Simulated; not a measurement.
Values are calculated unless marked as measured or tabulated.
Question: Coulomb parameter of the 5d shell of the tantalum ion Ta+ in the model configuration [Xe] 4f14 5d1.5 6s1 6p1.5, as a second difference U = [E(n + 0.5) + E(n - 0.5) - 2 E(n)] / (0.5)^2 with all orbitals relaxed. "Bare": the charge of the atom changes with n. "Screened": the 6p shell takes up the change at fixed total charge, which measures U(5d,5d) + U(6p,6p) - 2 U(5d,6p). Level of theory: scalar-relativistic Kohn-Sham, BLYP, spin-unpolarised, spherical densities, finite nucleus; Fermi nuclear charge, rms radius 5.3507 fm (a radial shooting solver on a logarithmic mesh with Libxc functionals). Estimate both.

Answer: U(bare) = 9.594 eV, U(screened by 6p) = 1.848 eV, against the Slater integral F0(5d,5d) = 12.780 eV with frozen orbitals.

Timing: 5 timed runs behind this took 0.34 to 0.37 s of wall time each (median 0.36 s), on one thread (processor not recorded).
